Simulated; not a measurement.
Reactions of BrH$_{4}$NOSi, SMILES `N[SiH](O)Br`.

Program: an electronic-structure code. Geometries: PBE0-D4/def2-TZVP. ΔE: electronic, gas phase. CCSD(T)/CBS adds triple-zeta CCSD(T) − MP2 to the extrapolated MP2 energy (def2 sets, frozen cores). This one scheme is used for every species. For Br, Ge, Se outer-core shells are correlated without core-valence functions, which leaves a few kJ/mol of doubt a bond. Scalar relativity is left out up to krypton. Each species was taken in one conformer, which may not be the lowest. Close contacts that the SMILES don't draw, and that count in the energies: Se···B 2.25 Å in `B[SiH](F)[SeH]`.

| reaction | CCSD(T)/CBS(def2) (kJ/mol) |
| --- | --- |
| `N[SiH](O)Br` + CH₃NH₂ → `CN[SiH](N)O` + HBr | 37 |
| `N[SiH](O)Br` + `C=N` → `C=N[SiH](O)Br` + NH₃ | 18 |
| `N[SiH](O)Br` + `NCBCl` → `NC[SiH](O)Br` + `NBCl` | -57 |
| `N[SiH](O)Br` + H₂O → `N[SiH](O)O` + HBr | -5 |
| `N[SiH](O)Br` + `N[SiH2]S` → `N[SiH2]S[SiH](N)O` + HBr | ? |
| `N[SiH](O)Br` + `C=O` → `N[SiH](Br)C=O` + H₂O | 118 |
| `N[SiH](O)Br` + `COB(Br)OC` → `CO[SiH](N)O` + `COB(Br)Br` | 51 |
| `N[SiH](O)Br` + `N[SiH2]N` → `N[SiH2]N[SiH](N)O` + HBr | 18 |
| `N[SiH](O)Br` + `[BH2][GeH2][CH]=O` → `N[SiH](Br)C=O` + `[BH2][GeH2][OH]` | ? |
| `N[SiH](O)Br` + `B[SiH](F)[SeH]` → `N[SiH]([SeH])Br` + `B[SiH](O)F` | ? |

Question: Fill in the missing values. (Estimate.)

Answer: the program gave: `N[SiH](O)Br` + `N[SiH2]S` → `N[SiH2]S[SiH](N)O` + HBr: +17.7 kJ/mol; `N[SiH](O)Br` + `[BH2][GeH2][CH]=O` → `N[SiH](Br)C=O` + `[BH2][GeH2][OH]`: +80.7 kJ/mol; `N[SiH](O)Br` + `B[SiH](F)[SeH]` → `N[SiH]([SeH])Br` + `B[SiH](O)F`: +20.7 kJ/mol.

Largest T1 diagnostic: 0.016, for `[BH2][GeH2][CH]=O`.

Wall-clock times of runs on species here (2 to 15 atoms): PBE0-D4/def2-TZVP relaxation (26 runs), 0.8 s to 3 min each on 2 to 4 threads, plus one NVIDIA H100 GPU for 4 of the runs; PBE0-D4/def2-TZVP vibrational analysis (19 runs), 0.8 s to 2.9 min each on 2 to 4 threads, plus one NVIDIA H100 GPU for one of the runs. They ran on various AMD EPYC, Arm Neoverse and Intel Xeon processors (where recorded). Some hosts and some GPUs were shared, so the times are rough. The program was a development build.
